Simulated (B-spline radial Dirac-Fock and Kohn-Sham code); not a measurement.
**Successive ionisation energies of rutherfordium: Dirac-Fock against NIST**

Model: Dirac-Fock energy differences between relaxed states, corrected for Breit and QED terms. Program: a radial finite-basis atomic code. Each value is the difference of the configuration-average energies of two neighbouring ions in their tabulated ground configurations. The model has no electron correlation. NIST's values refer to the lowest levels; many for high charge states are themselves semi-empirical or theoretical. Where a p, d or f shell is open in either ion the computed value averages over both j values and all terms, while the table refers to the lowest levels; that difference holds spin-orbit splitting (largest in heavy or highly charged ions), term energies where several electrons share open shells, and correlation, and it can reach 10 % or more.

| ion | configuration | computed (eV) | NIST (eV) | kind | NIST − computed (eV) |
| --- | --- | --- | --- | --- | --- |
| Rf⁹¹⁺ | [Ne] 3s2 3p1 | 14647.6 | 16000 ± 300 | theoretical | +1352.35 |
| Rf⁹²⁺ | [Ne] 3s2 | 16450.7 | 16400 ± 400 | theoretical | -50.65 |
| Rf⁹³⁺ | [Ne] 3s1 | 16666.7 | 16700 ± 400 | theoretical | +33.30 |
| Rf⁹⁴⁺ | [He] 2s2 2p6 | 35517.3 | 33100 ± 400 | theoretical | -2417.33 |
| Rf⁹⁵⁺ | [He] 2s2 2p5 | 36065.1 | 33600 ± 400 | theoretical | -2465.13 |
| Rf⁹⁶⁺ | [He] 2s2 2p4 | 36617.1 | 34100 ± 400 | theoretical | -2517.10 |
| Rf⁹⁷⁺ | [He] 2s2 2p3 | 37173.3 | 34600 ± 400 | theoretical | -2573.27 |
| Rf⁹⁸⁺ | [He] 2s2 2p2 | 37733.7 | 42700 ± 500 | theoretical | +4966.35 |
| Rf⁹⁹⁺ | [He] 2s2 2p1 | 38298.3 | 43400 ± 500 | theoretical | +5101.74 |
| Rf¹⁰²⁺ | 1s2 | 174264.6 | 174265 ± 9 | theoretical | +0.36 |
| Rf¹⁰³⁺ | 1s1 | 177134.8 | 177142 ± 9 | theoretical | +7.24 |
